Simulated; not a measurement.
`N[SiH2]C[Si](N)(F)F` + NH₃ → `N[Si](N)(F)F` + `C[SiH2]N`  (ligand exchange at the Si–C bond)

Calculated with an electronic-structure code (gas phase, PBE0-D4/def2-TZVP geometries, no zero-point term in ΔE). CCSD(T)/CBS adds triple-zeta CCSD(T) − MP2 to the extrapolated MP2 energy (def2 sets, frozen cores). This one scheme is used for every species. One conformer a species, not always the lowest.

| species | MP2/CBS(def2) energy (Eh) |
| --- | --- |
| `N[SiH2]C[Si](N)(F)F` | -930.16666 |
| NH₃ | -56.48866 |
| `N[Si](N)(F)F` | -600.65269 |
| `C[SiH2]N` | -386.02209 |

Problem. Work out ΔE.

Solution. ΔE = (-600.65269) + (-386.02209) − (-930.16666) − (-56.48866) = -0.01946 Eh = -0.53 eV. CCSD(T)/CBS gives -0.53 eV.

Largest T1 diagnostic among the species: 0.011.

The D4 term adds +0.14 eV with B3LYP and +0.08 eV with PBE0; it sums over pairs of atoms, weighted by their polarisabilities, and B3LYP, whose exchange is more repulsive, gets the larger term. From PBE to PBE0 (25 % exact exchange), in def2-TZVPP and without D4, ΔE moves by −0.04 eV. In def2-TZVPP, CCSD(T) changes the Hartree–Fock value by +0.27 eV (the triples alone add +0.04 eV) and MP2 changes it by +0.27 eV.

B3LYP here is the variant with VWN-RPA as its local correlation; programs differ in this.

Wall times of runs on species here (4 to 15 atoms): PBE0-D4/def2-TZVPP single point (4 runs), 0.46 to 12 s each on 2 to 4 threads, plus one NVIDIA H100 GPU for one of the runs; PBE0-D4/def2-TZVP vibrational analysis (3 runs), 7.5 s to 6.4 min each on 2 to 4 threads. They ran on AMD EPYC or AMD EPYC 7R13 (where recorded). Some hosts and some GPUs were shared, and the program was a development build.
